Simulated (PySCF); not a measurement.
Distorted geometries of Ra(CN)2

Ra(CN)2 (singlet). PySCF 2.14.0, RKS TPSS, Ra CRENBL with ECP78, C def2-SVP, N def2-SVP; non-relativistic Hamiltonian with scalar-relativistic core potentials where named; density fitting; no spin-orbit coupling. Relaxed geometry:

```xyz
5

Ra   -0.5236   -1.0828    0.0000
C     0.0842    0.1740    2.3570
N     0.2744    0.5675    3.4523
C     0.0842    0.1740   -2.3570
N     0.2744    0.5675   -3.4523
```

Question: Order these distorted geometries by energy above the relaxed one, lowest first.
A.
```xyz
5

Ra   -0.7635   -1.2654   -0.2114
C     0.0470    0.3750    2.3895
N     0.3795    0.5215    3.3887
C     0.1574    0.1728   -2.2645
N     0.3731    0.5964   -3.3022
```
B.
```xyz
5

Ra   -0.5416   -1.1174   -0.0326
C     0.1119    0.1857    2.3480
N     0.2845    0.5826    3.4609
C     0.0520    0.1808   -2.3171
N     0.2867    0.5686   -3.4592
```
C.
```xyz
5

Ra   -0.4420   -1.0767   -0.0160
C     0.0758    0.1792    2.3767
N     0.2985    0.5137    3.4905
C    -0.0204    0.2125   -2.4016
N     0.2816    0.5716   -3.4496
```

Answer: C (0.06 eV), B (0.15 eV), A (1.54 eV).

Question: Which forces (eV/Å) act in the one that lies 0.06 eV up?

Answer: 
```
Ra  -0.01  0.01  0.04
C    0.10  0.13  0.43
N   -0.10 -0.14 -0.49
C   -0.95 -1.18  3.48
N    0.96  1.18 -3.46
```
Forces carry noise of the integration grid, about 0.01 to 0.03 eV/Å.

No frequency check is given that shows the relaxed geometry to be a minimum.

Run times: 4 timed runs behind this (inputs of 5 atoms) needed 3 to 91 s of wall time each, on 2 threads of Arm Neoverse V1. The hosts were shared with other jobs, which can slow a run.
